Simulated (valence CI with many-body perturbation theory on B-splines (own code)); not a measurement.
The numbers below are computed, except where a source is named.
Basis-set convergence for Lr XL

Method: relativistic CI+MBPT: four valence electrons over a frozen Dirac-Fock core [Kr] 4d10 4f14, radial functions for each j: 9 s, 9 p, 8 d, 6 f, 3 g, 1 h, with the one-electron correlation potential Σ1 (screened to all orders), the two-electron term Σ2, the three-electron term Σ3, Breit, model QED; selected single and double excitations, second order for the rest, scaled by the run's own slope (own B-spline code, finite nucleus).

The last digits are not significant, and no measured levels were compared; by estimate large intervals hold to a few tenths of a per cent, small ones and those within an open d or f shell to about a per cent. The list stops below the first excitations out of the core.

The reference run has the lowest level (5s^2 5p1/2^2) J=0 and an ionisation energy of 1590.82 eV. Its largest variational space holds 14921 state functions.

Levels are named by their leading jj configuration (3d3/2^4 stands for four electrons in 3d with j = 3/2), which in mixed levels can hold well under half, so a name can repeat and another be missing.

Changed runs:
A. basis 6 s, 6 p, 5 d, 3 f, 1 g
B. basis 5 s, 5 p, 4 d, 2 f

Excitation energies of the reference run in cm⁻¹, and shifts in cm⁻¹:

```tsv
Level	Reference	A	B
(5s^2 5p1/2 5p3/2) J=1	1197290	-186	-428
(5s^2 5p1/2 5p3/2) J=2	1222550	-81	-60
(5s 5p1/2^2 5p3/2) J=2	1930310	-202	-348
(5s 5p1/2^2 5p3/2) J=1	2014570	-41	+117
Ionisation energy (eV)	1590.82	-0.06	-0.14
```

Timing: 3 timed runs behind this needed 65 to 95 s of wall time each, on one thread of AMD EPYC 7R43 (Zen 3). The hosts were shared with other jobs.
